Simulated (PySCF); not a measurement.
Members of one series of related molecules.

All values: PBE0/pcSseg-1 (PySCF) at GFN2-xTB geometries, gas phase, one conformer each.

(1) Rank by dipole moment, lowest first.
A. `[CH3:1][Si@:2]([NH2:3])([SiH3:4])[CH2:5][O:6][SiH3:7]` with C1–Si2–N3–H 160° and -63°, C1–Si2–C5–O6 176°, Si2–C5–O6–Si7 176°
B. `[CH3:1][Si@:2]([SiH3:3])([PH2:4])[CH2:5][SiH3:6]` with C1–Si2–P4–H 169° and 76°, C1–Si2–C5–Si6 -62°
C. `[CH3:1][Si:2]([CH3:3])([NH2:4])[CH2:5][SiH3:6]` with C1–Si2–N4–H 71° and -67°, C1–Si2–C5–Si6 -60°
D. `[NH2:1][Si:2]([SiH3:3])([SiH3:4])[CH2:5][SiH3:6]` with H–N1–Si2–Si3 -60° and 162°, N1–Si2–C5–Si6 174°

(2) Rank by LUMO energy, highest first.
A. `C[Si@](N)([SiH3])CO[SiH3]`
B. `C[Si@]([SiH3])(P)C[SiH3]`
C. `C[Si](C)(N)C[SiH3]`
D. `[Si](C[SiH3])([SiH3])(N)[SiH3]`

(3) Rank by HOMO–LUMO gap, highest first.
A. `C[Si@](N)([SiH3])CO[SiH3]`
B. `N[Si]([SiH3])([SiH3])C[SiH3]`
C. `C[Si](C)(N)C[SiH3]`

Answers

(1) B (0.30 D), A (1.17 D), C (1.56 D), D (1.87 D).

(2) C (0.80 eV), A (0.20 eV), B (-0.19 eV), D (-0.52 eV).

(3) C (7.83 eV), A (7.10 eV), B (6.45 eV).

All values together:

```csv
SMILES,formula,μ (D),HOMO (eV),LUMO (eV),lowest IAO charge (e),highest IAO charge (e),lowest Hirshfeld charge (e),highest Hirshfeld charge (e)
N[Si]([SiH3])([SiH3])C[SiH3],CH13NSi4,1.87,-6.96,-0.52,-0.832 (N),+0.645 (Si),-0.317 (N),+0.307 (Si)
C[Si@]([SiH3])(P)C[SiH3],C2H13PSi3,0.30,-7.23,-0.19,-0.806 (C),+0.609 (Si),-0.248 (C),+0.311 (Si)
C[Si](C)(N)C[SiH3],C3H13NSi2,1.56,-7.03,0.80,-0.842 (N),+1.182 (Si),-0.324 (N),+0.431 (Si)
C[Si@](N)([SiH3])CO[SiH3],C2H13NOSi3,1.17,-6.90,0.20,-0.836 (N),+0.938 (Si),-0.317 (N),+0.379 (Si)
```

Conformers: `[NH2:1][Si:2]([SiH3:3])([SiH3:4])[CH2:5][SiH3:6]` with H–N1–Si2–Si3 -60° and 162°, N1–Si2–C5–Si6 174°; `[CH3:1][Si@:2]([SiH3:3])([PH2:4])[CH2:5][SiH3:6]` with C1–Si2–P4–H 169° and 76°, C1–Si2–C5–Si6 -62°; `[CH3:1][Si:2]([CH3:3])([NH2:4])[CH2:5][SiH3:6]` with C1–Si2–N4–H 71° and -67°, C1–Si2–C5–Si6 -60°; `[CH3:1][Si@:2]([NH2:3])([SiH3:4])[CH2:5][O:6][SiH3:7]` with C1–Si2–N3–H 160° and -63°, C1–Si2–C5–O6 176°, Si2–C5–O6–Si7 176°.

Cost: 4 timed runs behind this (PBE0/pcSseg-1 NMR shielding; inputs of 19 to 20 atoms) took 36 to 46 s of wall time each, on one thread of Arm Neoverse V1. The hosts were shared, so the times are rough.
